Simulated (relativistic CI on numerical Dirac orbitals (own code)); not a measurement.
# One change at a time: No XXVIII

Base calculation: Dirac-Coulomb-Breit CI, separate exchange-only KLI orbitals for each configuration, a model potential for QED, unscaled Slater integrals.

Configuration list (outside the closed core [Kr] 4d10 4f14): 5s2.5p6.5d7, 5s2.5p6.5d6.5f, 5s2.5p5.5d8, 5s2.5p6.5d6.6s, 5s2.5p6.5d6.5g, 5s.5p6.5d8, 5s2.5p5.5d7.5f, 5s2.5p6.5d6.6p, 5s2.5p6.5d5.5f.6s, 5s2.5p5.5d7.5g, 5s.5p6.5d7.5f, 5s2.5p6.5d5.6s.6p, 5s2.5p6.5d6.6d, 5s2.5p5.5d7.6s, 5s2.5p6.5d6.7s, 5s2.5p6.5d6.6f, 5s2.5p6.5d6.7p, 5s2.5p6.5d6.7f, 5s2.5p6.5d5.6s2, 5s2.5p6.5d4.5f.6s2, 5s2.5p6.5d4.5g.6s2, 5s2.5p5.5d5.5f.6s2, 5p6.5d9, 5p5.5d10, 5p5.5d9.5f, 5p6.5d8.6s, 5p5.5d9.6s, 5p5.5d8.5f.6s. Double excitations out of closed p, d and f shells are left out; levels of such configurations are missing from the list, as are those of other unlisted configurations, and high levels can miss mixing partners. These lack a partner that the ground configuration has and come out too high: 5s2.5p5.5d7.5g.

The lowest level and the first level of each name with at least 55 % of one term (blank where a level has no safe partner in the second run):

```
               Level  Base (cm⁻¹)  Shift (cm⁻¹)
  5s2.5p6.5d7 4F_9/2            0             0
  5s2.5p6.5d7 4F_7/2       156629         -1615
  5s2.5p6.5d7 4P_5/2       182049          -471
 5s2.5p6.5d7 2H_11/2       191572         +1386
  5s2.5p6.5d7 2F_5/2       214886         +1149
  5s2.5p6.5d7 2D_3/2       259830         -2350
  5s2.5p6.5d7 4F_5/2       331991         -3416
5s2.5p5.5d8 4G°_11/2      1230568         -2034
```

At this charge energies of transitions that change n are usually good to better than 1 %, and those within a shell (Δn = 0) to a few per cent. Terms inside the open d or f shell come out 10 to 20 % too wide with unscaled integrals.

Problem. One thing was changed in a second run, which moved the levels as shown. Which?
A. configuration mixing switched off
B. one mean potential for all configurations
C. Breit term removed
D. QED terms removed

Solution. A. Configuration mixing switched off. Without mixing, levels that were pushed by configurations of the same parity and J return to their single-configuration places.

LS names give the leading component of a level, which can be under half, so a name can repeat, a term be missing and a line seem to break the LS rules.

Time and hardware: of two timed runs behind this, the shorter needed 7.4 s of wall time and the longer 7.9 s, on one thread of AMD EPYC 9B45 (Zen 5). The hosts were shared, so the times are rough.
